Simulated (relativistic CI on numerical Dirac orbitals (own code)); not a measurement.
## Slater and spin-orbit integrals, Mt34+

Computed by Dirac-Coulomb-Breit CI, orbitals from a KLI potential per configuration, model QED, unscaled Slater integrals (own radial code, finite nucleus).

Slater integrals F^k, G^k are unscaled and averaged over j, outside the closed core [Kr] 4d10 4f14; ζ comes from projecting the Hamiltonian with its Breit term on Σ l·s of the shell.

- 5s2 5p6 5d7: F^2(5d,5d) = 185550, F^4(5d,5d) = 128570, ζ(5d) = 103610 cm⁻¹; <r>(5d) = 0.5585, <r^2>(5d) = 0.3509 (bohr units).
- 5s2 5p6 5d6 5f: F^2(5d,5d) = 185590, F^4(5d,5d) = 128590, ζ(5d) = 103830, F^2(5d,5f) = 177310, F^4(5d,5f) = 121570, G^1(5d,5f) = 218620, G^3(5d,5f) = 141260, G^5(5d,5f) = 103680, ζ(5f) = 18610 cm⁻¹; <r>(5d) = 0.5583, <r^2>(5d) = 0.3507, <r>(5f) = 0.5918, <r^2>(5f) = 0.3971 (bohr units).
- 5s2 5p5 5d8: ζ(5p) = 1.0724e+06, F^2(5d,5d) = 185630, F^4(5d,5d) = 128620, F^2(5p,5d) = 191080, G^1(5p,5d) = 233940, G^3(5p,5d) = 149860, ζ(5d) = 104020 cm⁻¹; <r>(5p) = 0.511, <r^2>(5p) = 0.2933, <r>(5d) = 0.5582, <r^2>(5d) = 0.3506 (bohr units).

Task: Give the Racah parameters of the d shell in 5s2 5p6 5d7.

Result: B = F²/49 − 5F⁴/441 = 2329 cm⁻¹ and C = 35F⁴/441 = 10204 cm⁻¹.

Averages of the first 10 configurations, taken without configuration mixing, which lowers the lowest level and can move excited configurations by several eV; other configurations of the list can lie among them:

| Configuration | Parity | States | Average energy above the lowest level (eV) |
| --- | --- | --- | --- |
| 5s2 5p6 5d7 | even | 120 | 42.6 |
| 5s2 5p6 5d6 5f | odd | 2940 | 255.3 |
| 5s2 5p5 5d8 | odd | 270 | 295.0 |
| 5s2 5p4 5d9 | even | 150 | 550.1 |
| 5s2 5p6 5d6 6s | even | 420 | 289.0 |
| 5s2 5p6 5d6 5g | even | 3780 | 456.4 |
| 5s 5p6 5d8 | even | 90 | 538.6 |
| 5s2 5p6 5d5 5f 6s | odd | 7056 | 503.0 |
| 5s2 5p6 5d6 6p | odd | 1260 | 393.7 |
| 5s2 5p6 5d5 6s2 | even | 252 | 539.6 |

Timing: the calculation behind this took 3.8 s on one thread (processor not recorded).
